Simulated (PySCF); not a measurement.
C₄H₆, singlet, geometry from GFN2-xTB; PySCF with HF/6-31G*.

Starting point, a job that works:

Here is a job for PySCF.
```python
from pyscf import gto, scf

mol = gto.Mole()
mol.atom = '''
    C    -0.007842    1.116112    0.310818
    C     0.004371   -1.108774    0.336119
    C     0.742341    0.000166   -0.343776
    C    -0.738611   -0.008053   -0.351627
    H    -0.013937    1.179930    1.393777
    H    -0.010593    2.081333   -0.180528
    H    -0.001158   -1.148012    1.420250
    H     0.012276   -2.084891   -0.133150
    H     1.500095   -0.004239   -1.096854
    H    -1.488242   -0.020823   -1.112697
'''
mol.basis = '6-31g*'
mol.charge = 0
mol.spin = 0
mol.verbose = 4
mol.build()

mf = scf.RHF(mol)
mf.kernel()
```

It converges to -154.87005 Eh.

Edit:
```diff
 mol.atom = '''
-    C    -0.007842    1.116112    0.310818
-    C     0.004371   -1.108774    0.336119
-    C     0.742341    0.000166   -0.343776
-    C    -0.738611   -0.008053   -0.351627
-    H    -0.013937    1.179930    1.393777
-    H    -0.010593    2.081333   -0.180528
-    H    -0.001158   -1.148012    1.420250
-    H     0.012276   -2.084891   -0.133150
-    H     1.500095   -0.004239   -1.096854
-    H    -1.488242   -0.020823   -1.112697
+C    -0.01481861    2.10914600    0.58736122
+C     0.00826048   -2.09527948    0.63517350
+C     1.40282180    0.00031275   -0.64964307
+C    -1.39577235   -0.01521812   -0.66447965
+H    -0.02633725    2.22974366    2.63385741
+H    -0.02001853    3.93314897   -0.34114889
+H    -0.00218915   -2.16942746    2.68388432
+H     0.02319835   -3.93987238   -0.25161773
+H     2.83476860   -0.00801042   -2.07275451
+H    -2.81236990   -0.03934937   -2.10269246
 '''
```

Q: Predict the outcome of the edited job.

A: Coordinates in bohr were typed where the program reads ångström. The run ends without an error, but with the wrong result: -153.25116 Eh against -154.87005 Eh for the correct input (1015.9 kcal/mol). Signs: nuclear repulsion 61.86 Eh in place of 116.89 Eh.

Edit:
```diff
 mol.charge = 0
-mol.spin = 0
+mol.spin = 2
 mol.build()
-mf = scf.RHF(mol)
+mf = scf.UHF(mol)
 mf.kernel()
```

Q: Predict the outcome of the edited job.

A: The spin was typed as 2, another state of the same parity. The run ends without an error, but with the wrong result: -154.60873 Eh against -154.87005 Eh for the correct input (164.0 kcal/mol). Signs: electrons (alpha, beta) 16, 14 in place of 15, 15; <S^2> 2.02 in place of 0.00.

Edit:
```diff
 mol.basis = '6-31g*'
-mol.charge = 0
+mol.charge = 1
 mol.spin = 0
```

Q: What happens when this is run?

A: The charge was typed as 1. The program stops before any SCF cycle: `RuntimeError: Electron number 29 and spin 0 are not consistent`.
